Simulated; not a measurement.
Reactions of AlCl2H3Si, SMILES `[SiH3][Al]([Cl])[Cl]`.

Computed with an electronic-structure code on PBE0-D4/def2-TZVP structures; ΔE is electronic, products minus reactants. CCSD(T)/CBS is the MP2 limit (def2-TZVPP, def2-QZVPP) plus CCSD(T) − MP2 in def2-TZVPP, frozen cores. This one scheme is used for every species, atoms too. DFT in def2-TZVPP. B3LYP here is the variant with VWN-RPA as its local correlation; programs differ in this. No spin–orbit coupling; open shells (•) take unrestricted orbitals. Spin–orbit coupling would lower the free atoms: a little for Al, Cl, Si. Bonds to Se are less sure, by a few kJ/mol each and by 10 to 20 or more in all where they break to atoms, as the def2 sets lack core-valence functions. Scalar relativity is left out up to krypton. One conformer a species, not always the lowest.

```csv
reaction,CCSD(T)/CBS(def2) (kJ/mol)
`[SiH3][Al]([Cl])[Cl]` + CH₄ → `[CH3][Al]([SiH3])[Cl]` + HCl,169
`[SiH3][Al]([Cl])[Cl]` + `OB(O[SiH3])O[SiH3]` → `[SiH3]OB(O[SiH3])O[SiH3]` + `[Cl][AlH][Cl]`,-91
`[SiH3][Al]([Cl])[Cl]` → Al• + 2 Cl• + 3 H• + Si•,?
`[SiH3][Al]([Cl])[Cl]` + `[SiH3]B[SiH3]` → `[SiH3]B[SiH2][SiH3]` + `[Cl][AlH][Cl]`,-2
`[SiH3][Al]([Cl])[Cl]` + H–F → `[F][Al]([Cl])[Cl]` + SiH₄,-162
`[SiH3][Al]([Cl])[Cl]` + H₂ → `[SiH3][AlH][Cl]` + HCl,151
`[SiH3][Al]([Cl])[Cl]` + `[NH2][AlH2]` → `[AlH2][NH][SiH3]` + `[Cl][AlH][Cl]`,?
`[SiH3][Al]([Cl])[Cl]` + H–F → `[F][Al]([SiH3])[Cl]` + HCl,-19
`[SiH3][Al]([Cl])[Cl]` + `C=CNC` → `C=CN(C)[SiH3]` + `[Cl][AlH][Cl]`,-45
`[SiH3][Al]([Cl])[Cl]` + `C[SeH]` → `C[Se][Al]([Cl])[Cl]` + SiH₄,?
```

Task: Fill in the missing values. (Estimate.)

Result: Computed: `[SiH3][Al]([Cl])[Cl]` → Al• + 2 Cl• + 3 H• + Si•: +2072.5 kJ/mol; `[SiH3][Al]([Cl])[Cl]` + `[NH2][AlH2]` → `[AlH2][NH][SiH3]` + `[Cl][AlH][Cl]`: -40.6 kJ/mol; `[SiH3][Al]([Cl])[Cl]` + `C[SeH]` → `C[Se][Al]([Cl])[Cl]` + SiH₄: -108.0 kJ/mol.

Largest T1 diagnostic: 0.018, for Al•.

Wall times of runs on species here (2 to 16 atoms): PBE0-D4/def2-TZVPP single point (21 runs), 0.05 to 7 s each on 2 to 4 threads, plus one NVIDIA H100 GPU for 2 of the runs; PBE0-D4/def2-TZVP vibrational analysis (19 runs), 0.15 s to 3.8 min each on 2 to 4 threads, plus one NVIDIA H100 GPU for one of the runs. They ran on various AMD EPYC, Arm Neoverse and Intel Xeon processors (where recorded). Some hosts and some GPUs were shared with other jobs. The program was a development build.
